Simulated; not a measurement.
Species: the polonium ion Po2+. Configuration: [Hg] 6p2 (the NIST ground configuration).

Calculated with a radial shooting solver on a logarithmic mesh with Libxc functionals: Dirac Kohn-Sham, exchange-only PBE, spin-unpolarised, spherical densities, finite nucleus; open shells fill j = l - 1/2 first; Fermi nuclear charge, rms radius 5.5628 fm.

Energy parts (Ry):
total: -44468.9509
kinetic: 52190.7811
electron-nucleus: -112799.2870
Hartree: 16942.3102
exchange: -802.7551

Orbitals (lengths in bohr, moments of r in powers of bohr; r(max) is where P^2 peaks; r(90%) holds 90 % of the orbital's charge):
orbital	occ.	eigenvalue (Ry)	r(max)	<r>	r(90%)	<r^2>
1s1/2	2	-6839.237	0.009480	0.01554	0.0285	0.0003357
2s1/2	2	-1234.296	0.05549	0.06468	0.102	0.005020
2p1/2	2	-1187.116	0.04041	0.05291	0.0887	0.003517
2p3/2	4	-1006.587	0.04835	0.06208	0.101	0.004694
3s1/2	2	-300.3954	0.1562	0.1681	0.248	0.03249
3p1/2	2	-278.9074	0.1453	0.1587	0.239	0.02944
3p3/2	4	-238.3494	0.1612	0.1754	0.263	0.03573
3d3/2	4	-203.0238	0.1249	0.1521	0.237	0.02715
3d5/2	6	-194.4572	0.1293	0.1571	0.243	0.02885
4s1/2	2	-70.72951	0.3501	0.3700	0.531	0.1547
4p1/2	2	-61.31715	0.3472	0.3704	0.538	0.1563
4p3/2	4	-51.25393	0.3793	0.4053	0.587	0.1867
4d3/2	4	-35.91492	0.3696	0.4079	0.607	0.1921
4d5/2	6	-34.03695	0.3793	0.4190	0.623	0.2025
4f5/2	6	-14.08598	0.3324	0.4262	0.673	0.2162
4f7/2	8	-13.64662	0.3369	0.4322	0.682	0.2223
5s1/2	2	-13.74669	0.7541	0.8102	1.15	0.7352
5p1/2	2	-10.42866	0.7868	0.8594	1.23	0.8318
5p3/2	4	-8.43257	0.8622	0.9471	1.36	1.010
5d3/2	4	-3.75054	0.9819	1.151	1.72	1.523
5d5/2	6	-3.49689	1.011	1.190	1.78	1.630
6s1/2	2	-2.35580	1.771	1.995	2.87	4.466
6p1/2	2	-1.61285	2.028	2.347	3.43	6.222
6p3/2	0	-1.38951	2.267	2.622	3.83	7.753

The highest occupied level is 6p1/2 at -21.944 eV. Summed over all electrons, <r^2> = 51.44 bohr^2, which gives a Langevin (diamagnetic) susceptibility term of -40.7 x 10^-6 cm^3/mol. The density falls to 0.001 e/bohr^3 at r = 3.95 bohr. The electron density at the nucleus is 3.216e+06 e/bohr^3.

Cost: the run behind this took 0.14 s (wall time) on one thread (processor not recorded).
